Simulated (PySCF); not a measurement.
CH8AlAs, neutral, multiplicity 1. Atoms are numbered in the order given.

```xyz
11

Al     0.7844     1.3846     0.0000
H      1.6063     1.2170     1.3795
H      1.6063     1.2170    -1.3795
C     -0.9282     2.3856     0.0000
H     -0.7142     3.4772     0.0000
H     -1.5484     2.1854    -0.8988
H     -1.5484     2.1854     0.8988
As    -0.0926    -1.1213     0.0000
H     -0.9521    -1.6698     1.1374
H     -0.9521    -1.6698    -1.1374
H      0.9313    -2.2523     0.0000
```

The structure is a stationary point at PBE-D3(BJ)/def2-SVP.

The numbers are results of PBE-D3(BJ)/def2-SVP in PySCF, not measurements.

Frequencies are harmonic and unscaled.

Computed harmonic wavenumbers and intensities:
| mode | ν (cm⁻¹) | IR (km/mol) | moving atoms (share of kinetic energy) |
|---|---|---|---|
| 1 | 77 | 0.2 | C 42 %, H 36 %, Al 12 %, As 10 % |
| 2 | 88 | 0.1 | H 93 % |
| 3 | 103 | 0.0 | H 98 % |
| 4 | 173 | 0.2 | H 98 % |
| 5 | 187 | 1.4 | Al 60 %, As 26 %, H 12 % |
| 6 | 266 | 10.1 | H 82 %, Al 8 % |
| 7 | 382 | 17.7 | H 93 % |
| 8 | 459 | 0.0 | H 94 % |
| 9 | 529 | 74.8 | H 87 %, C 11 % |
| 10 | 604 | 62.1 | C 43 %, Al 30 %, H 26 % |
| 11 | 685 | 425.6 | H 79 %, C 13 %, Al 8 % |
| 12 | 721 | 69.7 | H 76 %, C 19 % |
| 13 | 742 | 180.7 | H 93 % |
| 14 | 887 | 36.1 | H 96 % |
| 15 | 977 | 6.8 | H 99 % |
| 16 | 978 | 11.9 | H 99 % |
| 17 | 1161 | 12.0 | H 80 %, C 20 % |
| 18 | 1381 | 0.2 | H 95 % |
| 19 | 1382 | 1.8 | H 96 % |
| 20 | 1812 | 237.1 | H 95 % |
| 21 | 1818 | 121.5 | H 98 % |
| 22 | 2182 | 91.2 | H 99 % |
| 23 | 2205 | 50.5 | H 99 % |
| 24 | 2213 | 46.8 | H 99 % |
| 25 | 2957 | 7.6 | H 97 % |
| 26 | 3045 | 7.0 | H 91 %, C 9 % |
| 27 | 3062 | 9.5 | H 91 %, C 9 % |
